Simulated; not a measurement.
Kinetic energies: the exact non-interacting value of the Kohn-Sham orbitals and orbital-free approximations, in hartree. Species: Sb3+ [Kr] 4d10 5s2; Xe [Xe]; Lr+ [Rn] 5f14 7s2; Te+ [Kr] 4d10 5s2 5p3. Calculated with a radial shooting solver on a logarithmic mesh with Libxc functionals: non-relativistic Kohn-Sham, LDA (Slater exchange, Perdew-Wang correlation), spin-polarised, spherical densities, point nucleus. Every spin shell is full or empty, so the densities are truly spherical. Functionals are evaluated on that one density, not self-consistently.

| functional | Sb3+ | Xe | Lr+ | Te+ |
|---|---|---|---|---|
| exact | 6305.11 | 7225.10 | 33543.1 | 6604.75 |
| Thomas-Fermi | 5973.2 | 6850.1 | 32120 | 6258.9 |
| TF + vW/9 | 6262.3 | 7175.1 | 33330 | 6559.7 |
| TF + vW/5 | 6493.6 | 7435.0 | 34299 | 6800.3 |
| Thakkar | 6268.4 | 7180.4 | 33261 | 6565.6 |
| Pearson | 6247.4 | 7159.2 | 33288 | 6544.5 |
| LKT | 7504.7 | 8567.4 | 38395 | 7850.9 |
| PG1 | 7247.1 | 8277.7 | 37316 | 7582.8 |
| Ernzerhof | 6279.6 | 7194.1 | 33392 | 6577.6 |

Time and hardware: 4 timed runs behind this took 0.22 to 0.45 s of wall time each, on one thread (processor not recorded).
